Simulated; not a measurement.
Values are calculated unless marked as measured or tabulated.
Task: The mean radii <r> (bohr) of the occupied orbitals of an atom or ion are listed with their occupations. Code: a radial shooting solver on a logarithmic mesh with Libxc functionals. Model: scalar-relativistic Kohn-Sham, SCAN, spin-polarised, spherical densities, finite nucleus; meta-GGA in the generalised Kohn-Sham scheme; Fermi nuclear charge, rms radius of each element as measured or else 0.836 A^(1/3) + 0.57 fm.

| orbital | occ. | <r> |
|---|---|---|
| 1s | 2 | 0.009808 |
| 2s | 2 | 0.04117 |
| 2p | 6 | 0.04155 |
| 3s | 2 | 0.1075 |
| 3p | 6 | 0.1172 |
| 3d | 10 | 0.1083 |
| 4s | 2 | 0.2294 |
| 4p | 6 | 0.2574 |
| 4d | 10 | 0.2661 |
| 4f | 14 | 0.2528 |
| 5s | 2 | 0.4540 |
| 5p | 6 | 0.5241 |
| 5d | 10 | 0.5909 |
| 6s | 2 | 0.9310 |
| 5f | 14 | 0.7088 |
| 6p | 6 | 1.170 |
| 7s | 2 | 2.470 |
| 6d | 10 | 1.750 |

Name the element and its charge. Open shells, if any, are filled with parallel spins first.

Result: Z = 112, copernicium, charge 0: Cn in [Rn] 5f14 6d10 7s2. The 1s radius gives Z: for a bare nucleus <r> = (2 gamma + 1)/(2Z) with gamma = sqrt(1 - (Z/c)^2), 0.009609 bohr for Z = 112, and screening makes it slightly larger (0.009808 here). The occupations add up to 112, and the charge is Z minus that.

The run behind this needed 0.56 s (wall time) on one thread (processor not recorded).
